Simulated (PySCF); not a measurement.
An unknown gives this computed stick spectrum. Method: PySCF, TDDFT CAM-B3LYP/def2-SVPD, vertical, gas phase, core orbitals frozen in the response. Geometries: PBE0-D3(BJ)/def2-SVP, one conformer each. Relativistic effects are left out although some hold elements past zinc.

```
state  E (eV)       f
   S1    5.43  0.0025
   S2    6.29   0.045
   S3    6.42  0.0008
   S4    6.53   0.016
   S5    6.73   0.126
   S6    6.99  0.0066
   S7    7.03   0.051
   S8    7.12   0.097
   S9    7.21   0.017
  S10    7.29   0.080
```

Triplets computed (Tamm–Dancoff): 5.13, 5.80, 6.02, 6.12 eV.

Orbital energies (eV): HOMO-3 -10.64, HOMO-2 -9.93, HOMO-1 -9.08, HOMO -8.00, LUMO 0.65, LUMO+1 1.00, LUMO+2 1.16.

Problem. Which structure fits? All have the formula CH11GeNSi2.
A. `C[NH][GeH2][SiH2][SiH3]`
B. `[CH3][GeH2][N]([SiH3])[SiH3]`
C. `[SiH3][CH2][GeH2][NH][SiH3]`

Solution. A. Its S1, at 5.43 eV, is the lowest among the candidates; the nearest of the others has S1 at 6.04 eV. S1 is HOMO→LUMO (86%). Löwdin shares by element: HOMO nitrogen 54%, carbon 10%, germanium 10%, hydrogen 6% or more (atoms not listed hold the other 19%); LUMO germanium 28%, silicon 24%, hydrogen 8% or more (atoms not listed hold the other 41%). At the same level the other candidates give, for their lowest levels:
- `[SiH3][CH2][GeH2][NH][SiH3]`: 6.04 eV (f 0.006); 6.96 eV (f 0.034); 7.09 eV (f 0.033); 7.48 eV (f 0.030); 7.54 eV (f 0.010); T1 5.67 eV; HOMO -8.57, LUMO 0.79 eV
- `[CH3][GeH2][N]([SiH3])[SiH3]`: 6.13 eV (f 0.001); 6.74 eV (f 0.018); 7.12 eV (f 0.062); 7.23 eV (f 0.008); 7.58 eV (f 0.021); T1 5.76 eV; HOMO -8.59, LUMO 0.87 eV

The values belong to the conformer `[CH3:1][NH:2][GeH2:3][SiH2:4][SiH3:5]`: C1–N2–Ge3–Si4 67°, N2–Ge3–Si4–Si5 34°.

Run times: 3 timed runs behind this (TDDFT CAM-B3LYP/def2-SVPD; inputs of 16 atoms) took 95 s to 3.3 min of wall time each, on one thread (processor not recorded).
